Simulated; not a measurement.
The same molecule with X = B, Al, In. PBE0-D4/def2-TZVP geometries, multiplicity 1.

Elements past krypton have def2 core potentials.

| X | molecule | mean X–C bond length / Å | mean X–Cl bond length / Å | mean X–Si bond length / Å | HOMO–LUMO gap (ωB97M-V/def2-TZVPP) / eV | HOMO–LUMO gap (PBE0/def2-TZVPP) / eV | HOMO–LUMO gap (B3LYP/def2-TZVPP) / eV |
| --- | --- | --- | --- | --- | --- | --- | --- |
| B | `CB([SiH3])Cl` | 1.552 | 1.759 | 2.026 | 10.23 | 6.06 | 5.69 |
| Al | `[CH3][Al]([SiH3])[Cl]` | 1.942 | 2.111 | 2.450 | 9.64 | 5.96 | 5.59 |

**Question.** Give the row for X = In, `[CH3][In]([SiH3])[Cl]`. (Best estimate.)

**Answer.** The program gave:
| X | molecule | mean X–C bond length / Å | mean X–Cl bond length / Å | mean X–Si bond length / Å | HOMO–LUMO gap (ωB97M-V/def2-TZVPP) / eV | HOMO–LUMO gap (PBE0/def2-TZVPP) / eV | HOMO–LUMO gap (B3LYP/def2-TZVPP) / eV |
| --- | --- | --- | --- | --- | --- | --- | --- |
| In | `[CH3][In]([SiH3])[Cl]` | 2.141 | 2.365 | 2.565 | 9.16 | 5.58 | 5.11 |

From B to In the mean X–C bond length rises at each step, by 0.589 Å in all; the mean X–Cl bond length rises at each step, by 0.606 Å in all; the mean X–Si bond length rises at each step, by 0.539 Å in all; the HOMO–LUMO gap (ωB97M-V/def2-TZVPP) falls at each step, by 1.07 eV in all; the HOMO–LUMO gap (PBE0/def2-TZVPP) falls at each step, by 0.48 eV in all; the HOMO–LUMO gap (B3LYP/def2-TZVPP) falls at each step, by 0.58 eV in all. Bonds lengthen as the atom grows down the group.

B3LYP here is the variant with VWN-RPA as its local correlation; programs differ in this.

Positive LUMOs are unbound, so they and the gaps depend on the basis.

Wall-clock times of runs on species here (10 atoms): PBE0-D4/def2-TZVPP single point (3 runs), 1.9 to 6.5 s each; B97M-V/def2-TZVPP single point (3 runs), 4.4 to 13 s each; wB97M-V/def2-TZVPP single point (3 runs), 6.5 to 20 s each; PBE0-D4/def2-TZVP relaxation (3 runs), 13 s to 4.2 min each; PBE0-D4/def2-TZVP vibrational analysis (3 runs), 76 s to 7.9 min each. They ran on 2 to 4 threads (processor not recorded). The program was a development build.
